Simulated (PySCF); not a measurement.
Au(CH3)(H2S)2: from a saddle point downhill

PySCF 2.14.0, RKS PBE0, Au def2-SVP with ECP60, C def2-SVP, H def2-SVP, S def2-SVP; non-relativistic Hamiltonian with scalar-relativistic core potentials where named; density fitting; no spin-orbit coupling. Relaxed within the symmetry of its start, the geometry (Cs) is

```xyz
11

Au    0.5308   -0.2772    0.0000
C     2.4200    0.4775    0.0000
H     2.5903    1.0981   -0.8944
H     2.5903    1.0981    0.8944
H     3.1540   -0.3442    0.0000
S    -2.4750    2.5738    0.0000
H    -1.5346    2.6077    0.9686
H    -1.5346    2.6077   -0.9686
S    -1.7246   -1.2376    0.0000
H    -2.2916   -0.4796    0.9664
H    -2.2916   -0.4796   -0.9664
```

and its lowest harmonic modes are -208, -29, 25, 52, 76, 120 cm⁻¹ (negative: unstable). It was moved along the lowest mode and relaxed again.

Question: Where does it end, and how much lower?

Answer: In C1, 0.089 eV lower, after 19 steps:
```xyz
11

Au    0.5213   -0.2456   -0.0025
C     2.4255    0.4698    0.0324
H     2.5152    1.3779   -0.5848
H     2.7237    0.7181    1.0634
H     3.1225   -0.2878   -0.3606
S    -2.5047    2.6047   -0.3428
H    -1.6954    2.6801    0.7361
H    -1.4491    2.5143   -1.1806
S    -1.7753   -1.0922   -0.0963
H    -2.0607   -1.2230    1.2197
H    -2.3894    0.1284   -0.1906
```

Question: How do the contacts change?

Answer: 
```csv
contact,saddle (Å),end (Å)
Au1–C2 (CH3),2.034,2.034
Au1–H7 (H2S),3.678,3.744
Au1–S9 (H2S),2.451,2.449
Au1–H8 (H2S),3.678,3.590
```


Question: Is the end a minimum?

Answer: Probably not: 2 of the modes stay unstable (below −25 cm⁻¹), though so soft as to be near the noise; lowest modes -58, -44, 29, 98, 122, 139 cm⁻¹.

State: singlet.

Time and hardware: 4 timed runs behind this (inputs of 11 atoms) needed 89 s to 4.7 min of wall time each, on 2 threads of Arm Neoverse V1. The hosts were shared with other jobs, which can slow a run.
